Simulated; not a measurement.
What each rung costs, and what it gives

Saddle point of CH$_{4}$BBrFN, singlet (CH₄BBrFN ([CH3][NH][B]([F])[Br]) → CH₃BFN ([CH3][N][B][F]) + HBr; bonds formed: Br2–H5; bonds broken: B1–Br2, N3–H5), PBE0-D4/def2-TZVP structure:

B1  (-0.572, -1.302, 0.115)
Br2  (1.855, -1.746, -1.438)
N3  (-0.090, -0.118, 0.033)
C4  (-0.231, 1.270, 0.367)
H5  (0.927, -0.566, -0.665)
F6  (-1.106, -2.452, 0.235)
H7  (0.637, 1.602, 0.939)
H8  (-1.129, 1.446, 0.959)
H9  (-0.289, 1.866, -0.545)
(Å)

Barriers are electronic and count from the start structure reached by relaxing down the imaginary mode.

Program: an electronic-structure code. Basis: as named in each row. Cores are frozen in the correlated methods. Filled d shells of the heavier atoms are correlated. The def2 sets are not built for correlating such inner shells, so the correlated values are less sure here. B3LYP uses VWN-RPA correlation. Extrapolation: Hartree–Fock as exp(−7.88 √X), correlation as X^−2.97.

Times are rough, for one single point on 8 threads of a shared host (Intel Xeon Platinum 8488C).

The estimate by CCSD(T) at an estimated basis limit (MP2 extrapolated from triple and quadruple zeta, plus CCSD(T) − MP2 in triple zeta) is 3.096 eV.

| method | basis | time (s) | barrier (eV) | method less estimate |
| --- | --- | --- | --- | --- |
| HF | STO-3G | under 1 | 4.810 | 1.714 |
| PBE-D4 | STO-3G | under 1 | 3.615 | 0.519 |
| SPW92 | def2-SVP | under 1 | 2.841 | -0.255 |
| PBE-D4 | def2-SVP | under 1 | 2.818 | -0.278 |
| B3LYP-D4 | 6-31G | under 1 | 3.011 | -0.085 |
| PBE0-D4 | def2-SVP | under 1 | 3.060 | -0.036 |
| SPW92 | def2-TZVPP | under 1 | 2.793 | -0.303 |
| PBE-D4 | def2-TZVPP | under 1 | 2.767 | -0.329 |
| BLYP-D4 | def2-TZVPP | under 1 | 2.668 | -0.427 |
| BHLYP-D4 | def2-TZVPP | 1 | 3.131 | 0.036 |
| PBE0-D4 | def2-TZVPP | 1 | 2.997 | -0.099 |
| B3LYP-D4 | def2-TZVPP | 1 | 2.876 | -0.220 |
| CAM-B3LYP-D4 | def2-TZVPP | 1 | 3.016 | -0.080 |
| r2SCAN-D4 | def2-TZVPP | 1 | 2.917 | -0.178 |
| wB97M-V | def2-SVP | 1 | 3.110 | 0.014 |
| r2SCAN0-D4 | def2-TZVPP | 1 | 3.069 | -0.027 |
| RPA on PBE | def2-TZVPP | 2 | 3.143 | 0.048 |
| B2PLYP | def2-TZVPP | 2 | 2.966 | -0.129 |
| PBE-QIDH | def2-TZVPP | 2 | 3.146 | 0.050 |
| wB97X-V | def2-TZVPP | 2 | 3.137 | 0.041 |
| B97M-V | def2-TZVPP | 2 | 3.020 | -0.076 |
| wB97M-V | def2-TZVPP | 2 | 3.058 | -0.038 |
| CCSD(T) | def2-SVP | 3 | 3.185 | 0.089 |
| MP2 | def2-QZVPP | 8 | 3.038 | -0.058 |
| CCSD(T) | def2-TZVPP | 47 | 3.134 | 0.039 |

All methods are single points on the PBE0-D4 structures.

T1 diagnostic: at most 0.012.

Labels in which every atom is bracketed show which atoms are joined, not bond orders.
